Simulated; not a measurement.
Reactions of CH6O3Si, SMILES `OC(O)O[SiH3]`.

Gas-phase electronic energies from the program, PBE0-D4/def2-TZVP geometries. CBS: MP2 limit from def2 TZ/QZ plus the TZ coupled-cluster correction, frozen cores. This one scheme is used for every species. For Ge, Mg outer-core shells are correlated without core-valence functions, which leaves a few kJ/mol of doubt a bond. Scalar relativity is left out up to krypton. Each species was taken in one conformer, which may not be the lowest.

Order these by ΔE at CCSD(T)/CBS, lowest first. (Best estimate.)
A. `OC(O)O[SiH3]` + `N[SiH3]` → `[SiH3]N[SiH3]` + `OC(O)O`
B. `OC(O)O[SiH3]` + `NC(O)(F)F` → `OC(F)(F)N[SiH3]` + `OC(O)O`
C. `OC(O)O[SiH3]` + `C=CN[SiH2]Cl` → `C=CN([SiH3])[SiH2]Cl` + `OC(O)O`
D. `OC(O)O[SiH3]` + `BS` → `BSC(O)O` + `O[SiH3]`
E. `OC(O)O[SiH3]` + `[CH3][Ge][OH]` → `[CH3][Ge][O][SiH3]` + `OC(O)O`
F. `OC(O)O[SiH3]` + `[OH][Mg][F]` → `[F][Mg][O][SiH3]` + `OC(O)O`
G. `OC(O)O[SiH3]` + CH₄ → `CC(O)O[SiH3]` + H₂O

F (-8.7 kcal/mol), E (-3.2 kcal/mol), G (+0.9 kcal/mol), D (+3.5 kcal/mol), A (+7.2 kcal/mol), B (+9.1 kcal/mol), C (+11.2 kcal/mol).

Largest T1 diagnostic: 0.015, for `BS`.

Wall-clock times of runs on species here: PBE0-D4/def2-TZVP vibrational analysis (13 runs), 0.8 s to 7.9 min each. They ran on 2 to 4 threads of various AMD EPYC and Arm Neoverse processors (where recorded). Some shared hosts; development build.
